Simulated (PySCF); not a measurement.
Löwdin shares of the frontier orbitals

Compound: C4H10Si.
Geometry (PBE0-D3(BJ)/def2-SVP, Å), atoms numbered from 1 in this order:
```xyz
15
C4H10Si angstrom
C     -1.4837    1.4645    0.6334
C     -0.9089    0.3619    0.1321
C     -1.5825   -0.4816   -0.9138
Si     0.7923   -0.1655    0.7417
C      2.0158   -0.2964   -0.6817
H     -0.9934    2.0798    1.3945
H     -2.4752    1.7979    0.3006
H     -1.6939   -1.5252   -0.5741
H     -0.9863   -0.5189   -1.8412
H     -2.5822   -0.0975   -1.1699
H      0.6860   -1.5047    1.4090
H      1.2670    0.8304    1.7525
H      2.1018    0.6644   -1.2120
H      3.0148   -0.5780   -0.3147
H      1.6952   -1.0611   -1.4061
```

Level of theory: PySCF, TDDFT wB97X-D/def2-SVPD, vertical, gas phase, core orbitals frozen in the response.

Frontier orbitals with the atoms that hold most of them (Löwdin shares over 4%, at most four atoms; ? is withheld):

```csv
orbital,ε (eV),atoms
LUMO+2,2.67,"C5 17%, Si4 14%, C1 13%, H12 8%"
LUMO+1,2.21,"Si4 22%, C3 14%, C1 11%, C5 10%"
LUMO,1.64,?
HOMO,-9.28,?
HOMO-1,-10.31,"C2 30%, Si4 20%, C1 11%, C3 10%"
HOMO-2,-11.02,"Si4 31%, H12 27%, C5 23%, H15 6%"
HOMO-3,-11.12,"Si4 31%, H11 26%, C5 19%, H13 6%"
```

Problem. Which atoms hold the HOMO, and with what shares?

Solution. C1 (bonded to C and 2 H) 36%; C2 (bonded to 2 C and Si) 33%; C3 (bonded to C and 3 H) 7%; Si4 (bonded to 2 C and 2 H) 5%. By element: carbon 77% or more, silicon 5%.

Problem. Give the leading atoms of the LUMO.

Solution. C1 (bonded to C and 2 H) 32%; C2 (bonded to 2 C and Si) 28%; Si4 (bonded to 2 C and 2 H) 11%; H7 (bonded to C) 6%. By element: carbon 59% or more, silicon 11%, hydrogen 6% or more.

Problem. The HOMO–LUMO gap is 10.92 eV. Where does the response calculation put the lowest singlet, and from which orbitals?

Solution. S1 is at 6.78 eV (f = 0.0027), 4.15 eV below the gap, made of HOMO-1→LUMO (91%). Its leading pair isn't HOMO and LUMO; the energies of that pair differ by 11.96 eV. 

Problem. One configuration dominates each of S1, S2, S3 and S5. Which, and how do the shares of the two leading atoms of either orbital change from the occupied to the empty one?

Solution. 
- S1 (6.78 eV, f 0.0027), HOMO-1→LUMO (91%): C2 30% → 28%, Si4 20% → 11%, C1 11% → 32%
- S2 (7.01 eV, f 0.421), HOMO→LUMO (94%): C1 36% → 32%, C2 33% → 28%
- S3 (7.40 eV, f 0.012), HOMO→LUMO+1 (71%): C1 36% → 11%, C2 33% → at most 11%, Si4 5% → 22%, C3 7% → 14%
- S5 (8.27 eV, f 0.014), HOMO-2→LUMO (79%): Si4 31% → 11%, H12 27% → at most 6%, C1 at most 6% → 32%, C2 at most 6% → 28%

One conformer stands for the species.

The TDDFT wB97X-D/def2-SVPD run behind this (15 atoms in its input) needed 60 s of wall time on one thread (processor not recorded).
